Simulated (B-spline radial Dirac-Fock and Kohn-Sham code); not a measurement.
Form factor and incoherent scattering function of Tl⁺

System: thallium as Tl⁺ in the configuration 1s2 2s2 2p6 3s2 3p6 3d10 4s2 4p6 4d10 4f14 5s2 5p6 5d9 6s2 6p1 (not the ground configuration).

These are calculated numbers from a radial finite-basis atomic code; the model is Dirac-Fock densities. f₀ is the Fourier transform of the spherical electron density, S the Waller-Hartree incoherent function, and s = sin θ/λ.

```tsv
s (Å⁻¹)	f₀	S
0	80.000	0.000
0.06	78.521	1.709
0.08	77.466	2.800
0.09	76.861	3.386
0.12	74.818	5.183
0.15	72.552	6.925
0.18	70.187	8.560
0.23	66.225	11.089
0.28	62.392	13.490
0.35	57.389	16.734
0.44	51.684	20.681
0.55	45.806	25.154
0.68	40.126	29.862
0.85	34.102	34.857
1.06	28.093	39.691
1.32	22.460	44.678
1.64	17.993	49.933
2.04	14.891	55.423
2.55	12.309	60.630
3.17	9.545	64.824
3.95	6.928	68.330
4.92	5.258	71.314
6.13	4.290	73.807
```

f₀ starts at the number of electrons, 80, and has fallen to half at s ≈ 0.68 Å⁻¹. The sum of ⟨r²⟩ over the electrons is 58.67 bohr².
